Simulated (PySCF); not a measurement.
# NMR parameters of ZnMe(OMe)

ZnMe(OMe), C2H6OZn, point group C1.

Cartesian coordinates in Å; atom numbers follow the order of the lines, from 1:
```xyz
10

Zn    0.329   -0.116    0.526
C     0.076   -0.831    2.296
H    -0.931   -1.262    2.408
H     0.194   -0.044    3.058
H     0.810   -1.624    2.509
O     0.711    0.597   -1.056
C    -0.092    0.758   -2.170
H    -0.991    1.385   -1.988
H    -0.458   -0.200   -2.600
H     0.476    1.260   -2.977
```

GIAO calculations in PySCF on the PBE0-D3(BJ)/def2-SVP structure: isolated species, non-relativistic, equivalent atoms averaged; basis pcSseg-1 (pcSseg-2 on Zn).

Q: Give the isotropic shieldings (ppm) with B3LYP, PBE, PBE0.

A: 
| atoms | environment | B3LYP | PBE | PBE0 |
| --- | --- | --- | --- | --- |
| Zn1 | Zn bonded to C, O | 1625 | 1583 | 1649 |
| O6 | oxygen bonded to C, Zn | 301.6 | 286.4 | 315.8 |
| C7 | carbon bonded to O, 3 H | 120.9 | 120.5 | 127.3 |
| C2 | carbon bonded to Zn, 3 H | 197.5 | 196.4 | 203.2 |
| H8/H9/H10 | hydrogen on a carbon bonded to O | 27.32 | 26.97 | 27.28 |
| H3/H4/H5 | hydrogen on a carbon bonded to Zn | 31.58 | 31.34 | 31.53 |
| HOMO–LUMO gap (eV) | – | 6.42 | 4.59 | 7.00 |

Q: And the chemical shifts, against references computed in the same way?

A: 
```json
{"atoms": "O6", "nucleus, reference": "¹⁷O, H2O", "B3LYP": "32.5", "PBE": "48.3", "PBE0": "18.8"}
{"atoms": "C7", "nucleus, reference": "¹³C, TMS", "B3LYP": "58.4", "PBE": "59.5", "PBE0": "57.1"}
{"atoms": "C2", "nucleus, reference": "¹³C, TMS", "B3LYP": "-18.3", "PBE": "-16.4", "PBE0": "-18.8"}
{"atoms": "H8/H9/H10", "nucleus, reference": "¹H, TMS", "B3LYP": "4.06", "PBE": "4.23", "PBE0": "3.99"}
{"atoms": "H3/H4/H5", "nucleus, reference": "¹H, TMS", "B3LYP": "-0.20", "PBE": "-0.15", "PBE0": "-0.26"}
```

Q: Which part of the shielding of Zn1 depends on the functional?

A: Diamagnetic: B3LYP 2525, PBE 2525, PBE0 2525 ppm; paramagnetic: B3LYP -900, PBE -942, PBE0 -876 ppm. The diamagnetic part, set mainly by inner electrons, hardly moves; the paramagnetic part goes with low-lying magnetically allowed excitations and carries the spread.

Q: What couplings does PBE/pcJ-1 (pcSseg-1 on Zn) (without the spin–dipole term) give?

A: ¹J(C7,H8) = 128.3, ¹J(C2,H3) = 123.9, ¹J(O6,C7) = 26.1, ²J(H3,H4) = -12.1, ²J(H8,H9) = -9.8, ²J(O6,H8) = -6.6, ²J(C2,O6) = -2.1 Hz (averaged over equivalent pairs; isotopes ¹³C, ¹H, ¹⁷O).

Experimental scales use liquid or dissolved standards, which lie at an offset from isolated H2O (liquid H2O: subtract about 36 ppm).

Wall-clock times with 10 atoms in the input: B3LYP/pcSseg-1 Zn:pcSseg-2 NMR shielding, 12 s; PBE/pcJ-1 Zn:pcSseg-1 indirect spin-spin coupling, 17 s; PBE/pcSseg-1 Zn:pcSseg-2 NMR shielding, 17 s; PBE0/pcSseg-1 Zn:pcSseg-2 NMR shielding, 17 s. They ran on one thread of Arm Neoverse V1. This isn't a like-for-like benchmark. The hosts were shared, so the times are rough.
